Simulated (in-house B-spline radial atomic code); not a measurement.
Successive ionisation energies of neptunium; each step leads to the configuration of the next row (after the last: [Kr] 4d10 4f10). Dirac energy differences include first-order Breit, QED and recoil terms. NIST's values go from ground level to ground level; the uncertainty of those that are theory runs from under 0.1 % in few-electron ions to several per cent in heavy many-electron ones. Computed with an all-electron radial atomic-structure program (B-spline basis): Dirac-Hartree-Fock, average of the configuration, finite nuclei.

```csv
ion,configuration,ionisation energy (eV),tabulated value (eV),tabulated kind,computed minus tabulated (eV),highest orbital,largest mean radius (bohr)
Np30+,[Kr] 4d10 4f14 5s2 5p1,956.5,1020,tabulated theory,-63.5,5p3/2,0.66971
Np31+,[Kr] 4d10 4f14 5s2,1107.2,1130,tabulated theory,-22.8,5s1/2,0.60286
Np32+,[Kr] 4d10 4f14 5s1,1146.8,1170,tabulated theory,-23.2,5s1/2,0.59905
Np33+,[Kr] 4d10 4f14,1367.1,1280,tabulated theory,87.1,4f7/2,0.34674
Np34+,[Kr] 4d10 4f13,1432.2,1360,tabulated theory,72.2,4f7/2,0.34453
Np35+,[Kr] 4d10 4f12,1498.3,1430,tabulated theory,68.3,4f7/2,0.34234
Np36+,[Kr] 4d10 4f11,1565.6,1510,tabulated theory,55.6,4f7/2,0.34015
```

Where a p, d or f electron is removed, the computed value is a mean over both j, so part of the spin-orbit splitting enters the gap to the tabulated one, beside averaging over terms, missing correlation and the tabulated value's own uncertainty.

Timing: 8 timed runs behind this took 0.64 to 1.6 s of wall time each (median 0.98 s), on one thread (processor not recorded).
